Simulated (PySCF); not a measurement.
This PySCF input asks for the NMR shieldings of `N#C[C@@H]1C[SiH2][C@H]1CBr`, C$_{5}$H$_{8}$BrNSi; the geometry comes from GFN2-xTB.

```python
import basis_set_exchange as bse
import numpy as np
from pyscf import gto, dft
from pyscf.prop import nmr

atoms = """
N    -1.162329   -2.898190    1.062468
C    -0.837864   -1.805835    0.954012
C    -0.435721   -0.444587    0.751139
C    -1.603372    0.495012    0.357162
Si   -0.574410    1.245739   -1.070011
C     0.476130   -0.267404   -0.491885
C     1.952375   -0.162197   -0.196582
Br    2.377612    1.379570    0.932518
H     0.063199   -0.082670    1.654776
H    -2.474684   -0.069908    0.028724
H    -1.921594    1.143645    1.169226
H    -1.090161    1.111939   -2.428934
H     0.013387    2.551784   -0.805983
H     0.354431   -1.124701   -1.163158
H     2.324619   -1.033831    0.345876
H     2.530784   -0.029423   -1.110759
"""
names = dict.fromkeys(["N", "C", "Si", "Br", "H"], "pcSseg-1")
basis = {el: gto.basis.parse(bse.get_basis(n, elements=[el], fmt="nwchem")) for el, n in names.items()}
mol = gto.M(atom=atoms, basis=basis, charge=0, verbose=0)
mf = dft.RKS(mol, xc="PBE0")
mf.grids.level = 2
mf.grids.alignment = dft.numint.BLKSIZE   # the property module wants whole blocks of grid points
mf.conv_tol = 1e-9
mf.kernel()

calc = nmr.RKS(mf)   # GIAO
C = mf.mo_coeff
Co = C[:, mf.mo_occ > 0]
resp = mf.gen_response(singlet=True, hermi=2)
def vind(x):   # induced exchange potential for any number of trial vectors
    d = np.einsum("pi,xij,qj->xpq", C, 2 * x.reshape(-1, C.shape[1], Co.shape[1]), Co, optimize=True)
    return np.einsum("xpq,pi,qj->xij", resp(d - d.transpose(0, 2, 1)), C, Co, optimize=True).ravel()
mo1, _ = nmr.rhf.solve_mo1(calc, with_cphf=vind)
sigma = calc.kernel(mo1)
for i, s in enumerate(sigma):   # ppm
    print("%2d %-2s %9.2f" % (i, mol.atom_pure_symbol(i), np.trace(s) / 3))
```

Q: Give the expected output.

A: 
```
 0 N     -31.31
 1 C      58.53
 2 C     163.11
 3 C     174.19
 4 Si    388.92
 5 C     145.80
 6 C     136.77
 7 Br   2358.84
 8 H      28.27
 9 H      29.97
10 H      29.98
11 H      27.02
12 H      26.58
13 H      29.04
14 H      27.73
15 H      27.92
```

These numbers come from an equivalent density-fitted implementation of the same equations, which agrees with the script to about 0.01 ppm for H and up to a few tenths of a ppm for heavy atoms, so last digits may differ.

Relativistic effects, spin–orbit coupling among them, are left out; they matter for Br and for the light atoms bonded to it.

Size and cost of the density-fitted run: 207 basis functions, 77 s wall time on 1 thread of an Arm Neoverse N1, shared host; peak memory 0.87 GiB.
